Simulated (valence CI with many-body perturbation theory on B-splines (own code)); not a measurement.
The numbers below are computed, except where a source is named.
## Level structure of Cf LVIII

Level of theory: relativistic CI+MBPT: five valence electrons over a frozen Dirac-Fock core [Kr], a basis of 7 s, 7 p, 8 d, 6 f, 4 g, 1 h functions for each j, with the one-electron correlation potential Σ1 (screened to all orders), the two-electron term Σ2, the three-electron term Σ3, Breit, model QED; selected single and double excitations, second order for the rest (own B-spline code, finite nucleus).

The last digits are not significant, and no measured levels were compared; by estimate large intervals hold to a few tenths of a per cent, small ones and those within an open d or f shell to about a per cent. The list stops below the first excitations out of the core. Only levels of the ground parity were solved; by the run's estimate the other parity begins above the list, which can be wrong where configurations are misplaced.

Levels 1 to 27 of 27, with energies above the lowest level, (4d3/2^4 4d5/2) J=5/2. "Leading %" is the weight of the configuration and term that name the level; weights of strongly mixed levels are sums over their largest components and can fall short. In the jj column 3d3/2^4 stands for four electrons in 3d with j = 3/2.

```
No.  Configuration  Term     J  E (eV)  Leading %               Leading jj  Second component
  1            4d5    2D   5/2    0.00         28     4d3/2^4 4d5/2 (99 %)       22 % 4d5 4P
  2            4d5    6S   5/2   71.62         30   4d3/2^3 4d5/2^2 (98 %)       24 % 4d5 4P
  3            4d5    4G   7/2   78.15         29  4d3/2^3 4d5/2^2 (100 %)       26 % 4d5 2F
  4            4d5    4D   3/2   79.22         37   4d3/2^3 4d5/2^2 (99 %)       26 % 4d5 4P
  5            4d5    2H  11/2   79.49         47  4d3/2^3 4d5/2^2 (100 %)       28 % 4d5 4G
  6            4d5    2G   9/2   82.44         37   4d3/2^3 4d5/2^2 (99 %)       23 % 4d5 4F
  7            4d5    2D   5/2   84.70         41   4d3/2^3 4d5/2^2 (99 %)       22 % 4d5 2F
  8            4d5    2F   7/2   86.95         40   4d3/2^3 4d5/2^2 (99 %)       38 % 4d5 2G
  9            4d5    2S   1/2   87.40         36   4d3/2^3 4d5/2^2 (98 %)       32 % 4d5 4P
 10            4d5    2D   3/2   97.88         67   4d3/2^3 4d5/2^2 (98 %)       16 % 4d5 4F
 11            4d5    6S   5/2  148.94         40   4d3/2^2 4d5/2^3 (98 %)       25 % 4d5 4G
 12            4d5    4D   7/2  154.34         52  4d3/2^2 4d5/2^3 (100 %)       43 % 4d5 4G
 13            4d5    4G  11/2  155.09         51  4d3/2^2 4d5/2^3 (100 %)       48 % 4d5 2I
 14            4d5    4G   9/2  155.97         65   4d3/2^2 4d5/2^3 (99 %)       34 % 4d5 2G
 15            4d5    4D   1/2  158.41         79   4d3/2^2 4d5/2^3 (99 %)       19 % 4d5 2S
 16            4d5    2I  13/2  158.50        100  4d3/2^2 4d5/2^3 (100 %)                  
 17            4d5    4P   3/2  159.56         54   4d3/2^2 4d5/2^3 (99 %)       36 % 4d5 4F
 18            4d5    2F   5/2  159.98         42   4d3/2^2 4d5/2^3 (99 %)       33 % 4d5 4D
 19            4d5    2H   9/2  163.49         52  4d3/2^2 4d5/2^3 (100 %)       47 % 4d5 4F
 20            4d5    2G   7/2  164.70         61  4d3/2^2 4d5/2^3 (100 %)       36 % 4d5 2F
 21            4d5    2D   3/2  165.54         81   4d3/2^2 4d5/2^3 (98 %)       18 % 4d5 4D
 22            4d5    4F   5/2  165.56         66   4d3/2^2 4d5/2^3 (99 %)       26 % 4d5 2D
 23            4d5    4P   1/2  169.27         51   4d3/2^2 4d5/2^3 (96 %)       44 % 4d5 2P
 24            4d5    2G   7/2  169.76         49   4d3/2^2 4d5/2^3 (99 %)       31 % 4d5 2F
 25            4d5    2G   9/2  174.69         81   4d3/2^2 4d5/2^3 (99 %)       10 % 4d5 2H
 26            4d5    2P   3/2  182.62         74   4d3/2^2 4d5/2^3 (99 %)       23 % 4d5 2D
 27            4d5    2D   5/2  185.55         82   4d3/2^2 4d5/2^3 (98 %)        9 % 4d5 2F
```

The ionisation energy to 4d4 3P_0 of the next ion comes out as 3583.1 eV (NIST: 3581 ± 6 eV (theoretical)). All 27 levels together are meant to be complete up to 204.42 eV.

The run behind this took 3.6 min of wall time on one thread of Arm Neoverse V1. The host was shared with other jobs.
